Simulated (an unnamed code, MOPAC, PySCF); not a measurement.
Torsion H3–C1–Sn2–H6 in CH6Sn (SMILES [CH3][SnH3]); at each angle all else is relaxed with GFN2-xTB, and the levels are single points there.
Geometry at 60° (charge 0, multiplicity 1):
```xyz
8

C     -1.157    -0.082     0.011
Sn     0.984     0.051    -0.012
H     -1.568     0.547     0.792
H     -1.472    -1.103     0.192
H     -1.568     0.240    -0.939
H      1.644    -0.434     1.430
H      1.499     1.603    -0.287
H      1.645    -0.901    -1.198
```

On the grid 0° to 120°, 0° is the highest and 60° the lowest point at MP2/CBS(def2-TZVPP, def2-QZVPP) + ΔCCSD(T)/def2-TZVPP.

Cores are frozen in the correlated methods. Filled d and f shells under p-block atoms count as core. CBS(a, b) extrapolates the correlation energy as X⁻³ and adds the Hartree–Fock energy of set b. Rows in 3-21G, LANL2DZ, STO-3G carry no dispersion term and start afresh at each structure; the Pople sets are all-electron and without relativity. LANL2DZ brings its own core potentials from Na on. The state reached by AM1, PM3, PM6, PM7 isn't checked; PM7 holds dispersion and hydrogen-bond terms.

Run with the unnamed code with Gaussian orbitals; MOPAC for AM1, PM3, PM6, PM7 (differences of heats of formation); PySCF for 3-21G rows, LANL2DZ rows, STO-3G rows, the dispersion terms.  In def2 rows elements past Kr take small-core potentials, without spin–orbit coupling.

Other levels give for the energy at 0° less that at 60°: PBE/def2-TZVPP 20.8; B3LYP/def2-TZVPP 22.0; B3LYP-D3(BJ)/def2-TZVPP 22.2; wB97M-V/def2-TZVPP 23.9; MP2/CBS(def2-TZVPP, def2-QZVPP) + ΔCCSD(T)/def2-TZVPP 23.4 meV.

Common cheap choices:

```
level          energy at 0° less that at 60° (meV)
-------------  -----------------------------------
AM1                                            8.5
PM3                                           11.4
PM6                                            8.3
PM7                                            8.1
HF/STO-3G                                     24.8
HF/3-21G                                      17.5
B3LYP/3-21G                                   19.1
B3LYP/LANL2DZ                                 16.7
```

Measured: V3 of the three-fold top 227 ± 10 cm⁻¹ = 0.65 kcal/mol [Ozier and Moazzen-Ahmadi, CRC Handbook].
